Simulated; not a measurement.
The structure below was handed to an optimiser as a first guess. SiF2(OH)2, start shape: tetrahedral; pre-relaxed with PBE0/def2-TZVP. The geometry shown is the pre-relaxed one.

```xyz
7

Si     0.1272     0.0000     0.3519
F      0.1104     0.0000     1.9215
F      1.6286     0.0000    -0.1580
O     -0.5970     1.3641    -0.1182
H     -0.3362     1.7798    -0.9395
O     -0.5970    -1.3641    -0.1182
H     -0.3362    -1.7798    -0.9395
```
Charge 0, spin multiplicity 1.

Question: What does the optimisation end at, by frozen-core MP2/def2-TZVP, restricted as run?

Answer: After 8 energy evaluations the energy has fallen by 0.27 kJ/mol and the intended bonds are there, in a shape that is tetrahedral. The end point (Cs): first-order saddle, 221i cm⁻¹. The lowest imaginary mode moves mainly H7, H5. The symmetry of the start probably held the run here.
Pushed off the saddle, the structure relaxes by a further 7.05 kJ/mol and now the bonds are those of the previous point, in a shape that is tetrahedral (now against before: another conformation, H–O–Si–O torsions 38/167° against 89°). The end point (C1): minimum.

Final geometry:
Bond lengths (Å): Si1–F2 1.578, Si1–F3 1.586, Si1–O4 1.623, Si1–O6 1.615, O4–H5 0.962, O6–H7 0.962; angles (°): F2–Si1–F3 105.6, F2–Si1–O4 112.6, F2–Si1–O6 107.0, F3–Si1–O4 109.5, F3–Si1–O6 112.4, O4–Si1–O6 109.8, Si1–O4–H5 118.7, Si1–O6–H7 118.0.

Bonds are judged by distance (1.2 times the sum of covalent radii, 1.32 for bridging hydrogen, 1.5 where pieces are held stiffly; atoms across a flat four-ring of two O, N, S or halogen bridges, and doubly bridged s-block atoms, are not joined).
